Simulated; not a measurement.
Program: an electronic-structure code.

input.yaml

```yaml
crystal:
  periodic: [false, false, false]
  atoms:
    - { symbol: Ta, position_ang: [-0.332993, -0.429777, 0.105293] }
    - { symbol: O, position_ang: [1.50187, -0.138176, 0.730909] }
    - { symbol: H, position_ang: [1.791785, 0.108308, 1.629686] }
    - { symbol: Cl, position_ang: [-0.934283, -0.125885, 2.365984] }
    - { symbol: "N", position_ang: [-0.082141, 1.093823, -1.089505] }
    - { symbol: H, position_ang: [-0.789774, 1.440697, -1.745805] }
    - { symbol: H, position_ang: [0.812772, 1.60253, -1.180433] }
    - { symbol: Cl, position_ang: [-2.611066, -0.483655, -0.459385] }
    - { symbol: Cl, position_ang: [0.167959, -2.458501, -0.897512] }
    - { symbol: Br, position_ang: [3.461318, 1.615147, -1.120302] }
    - { symbol: H, position_ang: [2.737454, 0.653691, -0.271029] }
basis:
  gaussian: { orbitals: def2-SVP }
hamiltonian:
  xc: pbe
neb:
  order_check: false
  images: 7
  f_tol: 0.05
  max_iterations: 8
  final_atoms:
    - { symbol: Ta, position_ang: [-0.18976487, 0.25994977, 0.09515781] }
    - { symbol: O, position_ang: [2.06984907, -0.38121202, 0.32023097] }
    - { symbol: H, position_ang: [2.09828302, -0.71577618, 1.24746496] }
    - { symbol: Cl, position_ang: [-0.00906113, -0.44814191, 2.40236353] }
    - { symbol: "N", position_ang: [0.27054951, 0.67104225, -1.80192197] }
    - { symbol: H, position_ang: [0.30407666, -0.03478094, -2.54679246] }
    - { symbol: H, position_ang: [0.6096027, 1.5757029, -2.14819625] }
    - { symbol: Cl, position_ang: [-2.39917864, 0.90640187, 0.20650283] }
    - { symbol: Cl, position_ang: [-0.45571507, -1.94423746, -0.64993343] }
    - { symbol: Br, position_ang: [0.83503227, 2.53783397, 0.59843658] }
    - { symbol: H, position_ang: [2.58922748, 0.45141975, 0.34458843] }
  initial_path: idpp
  optimiser: quickmin
```

Command:

```bash
$ dft run input.yaml --threads 4 --pin off --max-ram 5120MiB --backend cpu --events-out ev --progress --plain --runs-dir out
```

Task: What does the program answer?

Result: The input was rejected before any iteration.

```
Error: YAML parse error: error: line 37 column 14: unknown variant `quickmin`, expected one of quadratic_models, fire, lbfgs
  --> <input>:37:14
   |
35 |     - { symbol: H, position_ang: [2.58922748, 0.45141975, 0.34458843] }
36 |   initial_path: idpp
37 |   optimiser: quickmin
   |              ^ unknown variant `quickmin`, expected one of quadratic_models, fire, lbfgs
```

Cost: the PBE/def2-SVP path search behind this (11 atoms in its input) lasted 0.02 s of wall time on 4 threads of Intel Xeon 6975P-C (Granite Rapids). The host was shared with other jobs. The program was a development build.
